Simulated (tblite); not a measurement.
A geometry optimisation, step by step.

Compound: C₆H₉O₂ (doublet state).
Numbering: `[CH3:1][O:2][CH2:3]/[C:4]([CH3:5])=[CH:6]\[C:7]=[O:8]` (hydrogens: H9, H10, H11 on C1; H12, H13 on C3; H14, H15, H16 on C5; H17 on C6)
Bond orders are those of one Lewis drawing.

Computed with GFN2-xTB (tblite), gas phase: L-BFGS steps from a force-field or distance-geometry start until the largest atomic force falls under 0.01 eV/Å. 5 of its 141 geometries are shown.

Step 0: E = -691.9965 eV, largest atomic force 2.389 eV/Å
```
atom  x, y, z in Å  |  force x, y, z in eV/Å
C1      1.985   -0.276    0.351    0.405   0.808   1.163
O2      1.264   -1.045   -0.542    0.799  -1.096  -0.209
C3      0.182   -0.391   -1.121   -0.640  -1.667  -1.075
C4     -0.748    0.040   -0.083   -0.722  -1.276   1.028
C5     -1.337   -1.055    0.799    0.022   0.043  -0.279
C6     -1.121    1.270    0.191   -1.061   1.801   0.890
C7     -0.690    2.455   -0.493    1.606   0.106  -1.766
O8      0.087    2.591   -1.434   -1.430  -0.053   1.614
H9      2.826   -0.876    0.772   -0.788   0.277  -0.327
H10     2.414    0.626   -0.115   -0.022  -0.117  -0.091
H11     1.307    0.092    1.173    0.695  -0.336  -0.301
H12     0.480    0.340   -1.855    0.164   0.681  -0.074
H13    -0.358   -1.220   -1.670    0.443   0.566   0.097
H14    -0.806   -2.008    0.679   -0.095   0.352   0.000
H15    -2.380   -1.189    0.436    0.595   0.001   0.618
H16    -1.288   -0.751    1.867   -0.332  -0.265  -0.770
H17    -1.823    1.408    1.033    0.361   0.174  -0.519
```

Step 35: E = -693.0826 eV, largest atomic force 0.041 eV/Å
```
atom  x, y, z in Å  |  force x, y, z in eV/Å
C1      2.052   -0.294    0.331    0.013   0.012   0.014
O2      1.326   -1.164   -0.499    0.001   0.003   0.025
C3      0.192   -0.543   -1.086    0.013  -0.004  -0.016
C4     -0.803   -0.066   -0.075    0.007  -0.006  -0.001
C5     -1.423   -1.075    0.829   -0.019  -0.015  -0.002
C6     -1.084    1.297    0.074   -0.022   0.006  -0.009
C7     -0.578    2.309   -0.613   -0.009   0.000   0.007
O8     -0.150    3.237   -1.183    0.008  -0.003  -0.014
H9      2.907   -0.854    0.702    0.018  -0.010  -0.027
H10     2.396    0.586   -0.225    0.034  -0.007  -0.007
H11     1.445    0.047    1.178    0.014   0.003   0.023
H12     0.516    0.294   -1.723   -0.012   0.031  -0.003
H13    -0.239   -1.325   -1.722   -0.016  -0.014   0.002
H14    -0.866   -2.007    0.771    0.026  -0.010   0.006
H15    -2.457   -1.283    0.543   -0.038   0.002  -0.015
H16    -1.432   -0.734    1.864   -0.015   0.003   0.006
H17    -1.809    1.588    0.824   -0.002   0.009   0.012
```

Step 70: E = -693.0908 eV, largest atomic force 0.035 eV/Å
```
atom  x, y, z in Å  |  force x, y, z in eV/Å
C1      2.126   -0.302    0.299    0.001   0.001   0.000
O2      1.320   -1.170   -0.454    0.000   0.005  -0.016
C3      0.198   -0.530   -1.041   -0.020  -0.001   0.003
C4     -0.811   -0.062   -0.039   -0.004   0.010   0.013
C5     -1.480   -1.078    0.822    0.001   0.005   0.000
C6     -1.112    1.300    0.094   -0.005   0.000   0.007
C7     -0.603    2.308   -0.597   -0.019  -0.024   0.017
O8     -0.175    3.224   -1.184    0.018   0.025  -0.010
H9      2.986   -0.883    0.626    0.005   0.000   0.008
H10     2.466    0.545   -0.310    0.017   0.009   0.008
H11     1.594    0.088    1.175   -0.006   0.001  -0.003
H12     0.531    0.318   -1.659    0.008  -0.016  -0.001
H13    -0.231   -1.299   -1.694   -0.020  -0.017  -0.001
H14    -0.874   -1.980    0.860    0.007  -0.003  -0.003
H15    -2.463   -1.348    0.425    0.012  -0.011  -0.017
H16    -1.629   -0.708    1.836    0.002   0.003   0.000
H17    -1.850    1.589    0.832    0.002   0.014  -0.004
```

Step 105: E = -693.0965 eV, largest atomic force 0.018 eV/Å
```
atom  x, y, z in Å  |  force x, y, z in eV/Å
C1      2.133   -0.291    0.248   -0.008   0.000   0.000
O2      1.301   -1.170   -0.465   -0.007  -0.005   0.002
C3      0.165   -0.537   -1.038    0.002   0.001  -0.005
C4     -0.825   -0.056   -0.022    0.002  -0.003  -0.004
C5     -1.498   -1.084    0.819   -0.004   0.008  -0.002
C6     -1.088    1.308    0.143    0.002  -0.003  -0.001
C7     -0.561    2.317   -0.535    0.006   0.000   0.014
O8     -0.108    3.236   -1.100    0.001   0.001  -0.005
H9      2.956   -0.890    0.633   -0.004   0.010  -0.010
H10     2.527    0.498   -0.406   -0.005   0.000   0.009
H11     1.600    0.178    1.083    0.008   0.003   0.005
H12     0.487    0.299   -1.678    0.001   0.002  -0.006
H13    -0.279   -1.317   -1.667   -0.003  -0.001   0.005
H14    -0.775   -1.844    1.117    0.005  -0.017   0.004
H15    -2.286   -1.593    0.256    0.002  -0.005  -0.007
H16    -1.945   -0.646    1.708    0.001   0.002   0.008
H17    -1.810    1.605    0.893    0.002   0.009  -0.009
```

Step 140: E = -693.0979 eV, largest atomic force 0.009 eV/Å
```
atom  x, y, z in Å  |  force x, y, z in eV/Å
C1      2.113   -0.258    0.241    0.001   0.002   0.000
O2      1.306   -1.158   -0.472    0.003   0.003  -0.001
C3      0.151   -0.558   -1.044    0.001  -0.004  -0.002
C4     -0.833   -0.068   -0.027    0.000  -0.001  -0.005
C5     -1.515   -1.089    0.816   -0.008   0.002  -0.004
C6     -1.060    1.301    0.150    0.002   0.000   0.003
C7     -0.495    2.300   -0.513   -0.001  -0.005   0.004
O8     -0.013    3.209   -1.069   -0.001   0.000   0.001
H9      2.989   -0.818    0.563    0.000  -0.005   0.002
H10     2.429    0.580   -0.393   -0.003   0.002  -0.001
H11     1.594    0.144    1.120   -0.001   0.006  -0.005
H12     0.453    0.268   -1.708   -0.001  -0.001   0.007
H13    -0.288   -1.360   -1.648   -0.001  -0.006   0.004
H14    -0.788   -1.819    1.172    0.002  -0.003   0.000
H15    -2.260   -1.638    0.233    0.003   0.005  -0.003
H16    -2.014   -0.637    1.669    0.004   0.000  -0.001
H17    -1.777    1.613    0.899    0.001   0.004   0.001
```

**Question.** Summarise the path.

**Answer.** The energy falls by 106.27 kJ/mol from step 0 to step 140; nine tenths of that is first reached at step 13. It rises by more than 0.2 meV at step 84. The largest force goes from 2.389 to 0.009 eV/Å. Among the bonds C6–C7 changes most, from 1.435 to 1.325 Å; the atoms move by 0.360 Å rms after alignment.

**Question.** Follow the three bonds and two angles with the largest change from start to end.

**Answer.** 
| step | E above end (kJ/mol) | largest force (eV/Å) | C6–C7 (Å) | C4=C6 (Å) | C7=O8 (Å) | C6–C7–O8 (°) | C4–C3–H12 (°) |
| --- | --- | --- | --- | --- | --- | --- | --- |
| 0 | 106.27 | 2.389 | 1.435 | 1.315 | 1.228 | 130.3 | 117.4 |
| 6 | 36.84 | 1.249 | 1.353 | 1.411 | 1.169 | 151.4 | 110.9 |
| 12 | 14.26 | 0.572 | 1.330 | 1.394 | 1.170 | 170.5 | 113.4 |
| 18 | 5.29 | 0.185 | 1.326 | 1.403 | 1.170 | 177.6 | 109.7 |
| 24 | 3.30 | 0.252 | 1.326 | 1.401 | 1.168 | 177.4 | 109.2 |
| 30 | 1.70 | 0.078 | 1.324 | 1.401 | 1.171 | 177.8 | 109.9 |
| 37 | 1.42 | 0.066 | 1.324 | 1.401 | 1.170 | 177.8 | 110.1 |
| 43 | 1.22 | 0.041 | 1.324 | 1.401 | 1.170 | 177.6 | 110.1 |
| 49 | 1.07 | 0.040 | 1.324 | 1.401 | 1.170 | 177.4 | 110.0 |
| 55 | 0.85 | 0.056 | 1.324 | 1.400 | 1.170 | 177.9 | 110.3 |
| 61 | 0.80 | 0.020 | 1.324 | 1.401 | 1.170 | 177.9 | 109.9 |
| 67 | 0.73 | 0.031 | 1.324 | 1.400 | 1.170 | 178.2 | 109.8 |
| 73 | 0.64 | 0.036 | 1.324 | 1.400 | 1.170 | 178.1 | 110.0 |
| 79 | 0.48 | 0.056 | 1.324 | 1.400 | 1.169 | 177.5 | 110.2 |
| 85 | 0.25 | 0.036 | 1.324 | 1.399 | 1.170 | 177.8 | 110.1 |
| 91 | 0.20 | 0.021 | 1.325 | 1.399 | 1.170 | 177.9 | 110.2 |
| 97 | 0.18 | 0.018 | 1.325 | 1.399 | 1.170 | 177.7 | 110.2 |
| 103 | 0.16 | 0.028 | 1.325 | 1.399 | 1.170 | 177.8 | 110.2 |
| 110 | 0.10 | 0.028 | 1.325 | 1.399 | 1.170 | 177.8 | 110.0 |
| 116 | 0.07 | 0.015 | 1.325 | 1.399 | 1.170 | 177.8 | 110.1 |
| 122 | 0.05 | 0.020 | 1.325 | 1.399 | 1.170 | 177.9 | 110.1 |
| 128 | 0.03 | 0.013 | 1.325 | 1.399 | 1.170 | 177.8 | 110.1 |
| 134 | 0.02 | 0.017 | 1.325 | 1.399 | 1.170 | 177.9 | 110.2 |
| 140 | 0.00 | 0.009 | 1.325 | 1.399 | 1.170 | 177.9 | 110.1 |

The cost below is that of the whole relaxation. On Arm Neoverse V1, one thread, shared host with 32 logical CPUs at a one-minute load of 10, this took 0.8 s of wall time.
